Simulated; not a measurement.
All-electron atom: Lu IV in [Kr] 4d10 4f14 5s2 5p5 5f1 (not the ground configuration).

Method: Dirac Kohn-Sham, PBEsol, spin-unpolarised, spherical densities, point nucleus; open shells are shared between the two j in proportion to 2j + 1; computed with a radial shooting solver on a logarithmic mesh with Libxc functionals.

Energy parts (eV):
total: -396557.39
kinetic: 442113.75
electron-nucleus: -983992.55
Hartree: 153389.66
exchange-correlation: -8068.26

Orbitals (lengths in bohr, moments of r in powers of bohr; r(90%) holds 90 % of the orbital's charge):
orbital      occ.  eigenvalue (eV)       <r^4>  r(90%)   <1/r>
1s1/2           2        -63177.46   7.075e-07  0.0351   82.22
2s1/2           2        -10778.03   0.0001076   0.127   19.89
2p1/2           2        -10289.02  0.00006536   0.112   19.85
2p3/2           4        -9172.005  0.00009207   0.122   16.96
3s1/2           2        -2469.787    0.004028   0.312   7.291
3p1/2           2        -2253.565    0.003584   0.304   7.207
3p3/2           4        -2015.322    0.004622   0.324   6.461
3d3/2           4        -1648.378    0.003189   0.296   6.352
3d5/2           6        -1596.344    0.003448   0.302   6.173
4s1/2           2        -520.2242     0.09731   0.688   3.053
4p1/2           2        -432.2466      0.1080   0.707   2.943
4p3/2           4        -378.0249      0.1401   0.754   2.682
4d3/2           4        -233.4282      0.1894   0.814   2.461
4d5/2           6        -223.5366      0.2061   0.832   2.397
4f5/2           6         -46.4344       1.029    1.19   1.861
4f7/2           8         -44.8903       1.119    1.22   1.832
5s1/2           2         -96.5218       3.280    1.66   1.160
5p1/2     1.66667         -71.5325       5.088    1.85   1.037
5p3/2     3.33333         -64.0548       6.749    1.99  0.9521
5d3/2           0         -31.5863       26.22    2.80  0.6867
5d5/2           0         -30.8524       28.50    2.86  0.6707
5f5/2    0.428571         -11.7204       631.1    6.24  0.2836
5f7/2    0.571429         -11.6928       639.2    6.26  0.2831
6s1/2           0         -28.3152       103.2    3.94  0.4674

The highest occupied level is 5f7/2 at -11.693 eV. The configuration is held as typed, so some empty levels lie below it. The density falls to 0.001 e/bohr^3 at r = 4.51 bohr. Summed over all electrons, <r^2> = 49.37 bohr^2, which gives a Langevin (diamagnetic) susceptibility term of -39.1 x 10^-6 cm^3/mol.

Run on one thread of a shared host, so times are rough (Arm Neoverse V2): 0.2 s of CPU time, 0.2 s wall, 15 iterations on 2546 mesh points.
